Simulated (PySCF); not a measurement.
**Identify the compound**

The spectra below were simulated for a compound C$_{3}$H$_{8}$O$_{3}$Si.

¹H NMR (300 MHz, computed): δ 5.07 (s, 2H), 3.85 (s, 3H), 2.10 (s, 3H).

¹³C{¹H} NMR (computed): δ 176.6 (C), 50.9 (CH3), 24.3 (CH3).

PySCF 2.14 calculation with NMR shieldings at PBE0/pcSseg-1/GIAO and geometry from GFN2-xTB; no solvent, equivalent nuclei averaged, single conformer, relativity neglected.

References, each an isolated molecule treated in the same way: ¹H (σref 31.72), ¹³C (σref 186.93) vs TMS.

Which candidate is it?
A. CO[SiH2]OCC=O
B. CO[SiH2]OC(C)=O
C. O[Si](O)(O)C1CC1
D. CC(=O)OCO[SiH3]

## Answers

B. 

Rings plus π bonds: 1 (no ring in the answer). 3 carbon signals for 3 carbons: no two carbons are equivalent. Carbon types of the structure: 1 × C, 2 × CH3, leaving 2 H on heteroatoms. δC 176.6: carbonyl carbon. δC 50.9: methyl carbon bonded to O; the inductive effect lowers its shielding. δC 24.3: methyl carbon α to a carbonyl; the adjacent C=O deshields it moderately. δH 3.85: hydrogen on a methyl carbon bonded to O; its carbon carries O, which withdraws density. δH 2.10: hydrogen on a methyl carbon α to a carbonyl; α to C=O.

The others: CO[SiH2]OCC=O would give 4 signals for carbon-bound and other non-exchanging H, not 3; CC(=O)OCO[SiH3] has carbons computed at 181.2, 86.5, 23.3, with a different DEPT pattern; O[Si](O)(O)C1CC1 would give 2 carbon signals, not 3.

Shifts are as computed. Against solution values, carbons near 30 ppm lie about +3 ppm off and those near 130 ppm about +5 ppm (rms about the fit 2.1 ppm; single classes can miss by 10 ppm). Of 1328 compounds with measured shifts, 309 miss one by over three times the rms of a fit or turn the order of signals round; such compounds aren't used in these exercises. Signals without a measured value on file couldn't be tested in this way; 1H shifts scatter by 0.2 ppm about their fit, and single ones miss by 0.5 ppm. No couplings were computed; multiplicities are counted from neighbouring protons, with m where these are inequivalent, close in shift, in a saturated or five-membered ring or joined by F or P, and br s for small geminal =CH2 splittings.

Time and hardware: 4 timed runs behind this (PBE0/pcSseg-1 NMR shielding; inputs of 15 atoms) took 9.9 to 47 s of wall time each, on one thread of various AMD EPYC, Arm Neoverse and Intel Xeon processors. The hosts were shared with other jobs.
